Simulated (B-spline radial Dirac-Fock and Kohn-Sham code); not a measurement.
Subshell cross sections of Bh⁶⁺, photon energy 1630 eV

System: bohrium as Bh⁶⁺, [Rn] 5f14 6d1 (predicted ground configuration).

The run's input, task.json:

```json
{"items": [{
  "Z": 107,
  "q": 6,
  "cfg": [[1, 0, 2], [2, 0, 2], [2, 1, 6], [3, 0, 2], [3, 1, 6], [3, 2, 10], [4, 0, 2], [4, 1, 6], [4, 2, 10], [4, 3, 14], [5, 0, 2], [5, 1, 6], [5, 2, 10], [5, 3, 14], [6, 0, 2], [6, 1, 6], [6, 2, 1]],
  "A": 270,
  "rrms": 5.9733,
  "do": ["binding", "quiet", "photo", "scan"],
  "hv": [25.6, 29.7, 34.5, 40.1, 74.0, 77.5, 137.0, 146.0, 360.0, 366.0, 545.0, 743.0, 1040.0, 1380.0, 1630.0, 2260.0, 7520.0, 8290.0, 9360.0, 16700.0, 50800.0, 63600.0, 77600.0, 152000.0]
}]}
```

Launch: `python xray_run.py task.json out`

Level of theory: the independent-particle Dirac-Slater model, thresholds from Dirac-Fock; a radial finite-basis atomic code. The asymmetry parameter β is from the dipole term alone. Kinetic energies are from the vacuum level. Open shells are spread statistically over j, without multiplet splitting.

The last column is dσ/dΩ = σ/(4π) · [1 − (β/2) P₂(cos θ)] at θ = 90° from the beam of unpolarised light.

```tsv
subshell	electrons	binding (eV)	kinetic (eV)	σ (kb)	β	dσ/dΩ (kb/sr)
N4 (4d3/2)	4	1470.8	159.2	164	-0.22	12.3
N5 (4d5/2)	6	1375.6	254.4	269	0.22	22.6
N6 (4f5/2)	6	906.6	723.4	511	0.66	47.4
N7 (4f7/2)	8	879.9	750.1	?	?	?
O1 (5s)	2	712.4	917.6	10.6	0.78	1.01
O2 (5p1/2)	2	611.9	1018.1	7.09	0.56	0.643
O3 (5p3/2)	4	460.1	1169.9	42.0	0.88	4.08
O4 (5d3/2)	4	312.4	1317.6	46.8	0.72	4.39
O5 (5d5/2)	6	290.1	1339.9	71.0	1.17	7.31
O6 (5f5/2)	6	117.7	1512.3	62.6	1.03	6.26
O7 (5f7/2)	8	113.7	1516.3	78.9	1.06	7.93
P1 (6s)	2	180.8	1449.2	2.77	0.97	0.274
P2 (6p1/2)	2	144.4	1485.6	1.79	0.87	0.173
P3 (6p3/2)	4	113.3	1516.7	8.33	1.02	0.832
P4 (6d3/2)	0.4	73.93	1556.1	0.658	0.84	0.0633
P5 (6d5/2)	0.6	71.60	1558.4	0.978	1.26	0.102
```

Q: What are σ and β for N7 (4f7/2)?

A: σ = 654 kb, the largest of all subshells and 34 % of the total, and β = 0.72, which gives dσ/dΩ = 61.4 kb/sr.

Run: 5.2 s of CPU time on 1 thread of Intel(R) Xeon(R) 6975P-C (shared host), peak memory 0.47 GiB.

Values without a named source are computed, but for edge energies of neutral atoms, which are taken from tables.
